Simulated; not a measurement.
Charge is removed step by step from the 2s1/2 level of neutral seaborgium, starting from [Rn] 5f14 6d4 7s2. Method: Dirac Kohn-Sham, LDA (Slater exchange, Perdew-Wang correlation), spin-unpolarised, spherical densities, finite nucleus; open shells are shared between the two j in proportion to 2j + 1; Fermi nuclear charge, rms radius 5.97 fm (estimated from 0.836 A^(1/3) + 0.57 fm); computed with a radial shooting solver on a logarithmic mesh with Libxc functionals.

removed (e)  E - E(0) (eV)  eigenvalue (eV)  E minus straight line (eV)
0                    0.000           -32650                       0.000
0.25                8174.5           -32746                     -36.280
0.5                16373.2           -32843                     -48.415
0.75                 24596           -32940                     -36.341
1                    32843           -33037                       0.000

Removing the whole electron costs 32843 eV by Delta-SCF, against 32650 eV from minus the eigenvalue at the starting occupation. Slater's transition state (half an electron removed) gives 32843 eV. Integrating minus the eigenvalue over the occupation (Janak's theorem) gives 32843 eV. The mean slope of the eigenvalue, de/dn, is 387 eV per electron.

Cost: 5 timed runs behind this took 0.15 to 0.18 s of wall time each (median 0.17 s), on one thread (processor not recorded).
